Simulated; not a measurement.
Problem. All-electron calculation, non-relativistic Kohn-Sham, LDA (Slater exchange, Perdew-Wang correlation), spin-unpolarised, spherical densities, point nucleus. Program: a radial shooting solver on a logarithmic mesh with Libxc functionals. Response by self-consistent Sternheimer equations with the Hartree and adiabatic LDA kernel. For heavy and open-shell atoms this level of theory can miss by tens of per cent. Rank Os3+, P3+, Ba2+, Tm, P2+, Pa3+ (NIST ground configurations) by static dipole polarisability, largest first.

Solution. Tm 171.5, Ba2+ 10.99, Pa3+ 10.40, P2+ 9.124, Os3+ 6.576, P3+ 6.485 bohr^3.

Time and hardware: 6 timed runs behind this took 0.23 to 4.8 s of wall time each (median 1.5 s), on one thread (processor not recorded).
